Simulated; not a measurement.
Values are calculated unless marked as measured or tabulated.
Task: These are the eigenvalues of the occupied orbitals of an atom or ion with whole-number occupations (eV). Level of theory: non-relativistic Kohn-Sham, TPSS, spin-polarised, spherical densities, point nucleus; meta-GGA in the generalised Kohn-Sham scheme (a radial shooting solver on a logarithmic mesh with Libxc functionals).

| orbital | eigenvalue |
|---|---|
| 1s | -140862.8 |
| 2s | -34417.98 |

Which element is it, and in what charge state? The configuration may be excited. Open shells, if any, are filled with parallel spins first.

Result: Z = 103, lawrencium, charge +99: Lr99+ in [He] 2s2. The 1s level, -5176.6 hartree, gives Z - s = 101.8 by -(Z - s)^2/2, which with screening narrows Z to a few neighbours, and with so few levels the electron count can be read from the list.

Cost: the calculation behind this needed 0.12 s on one thread (processor not recorded).
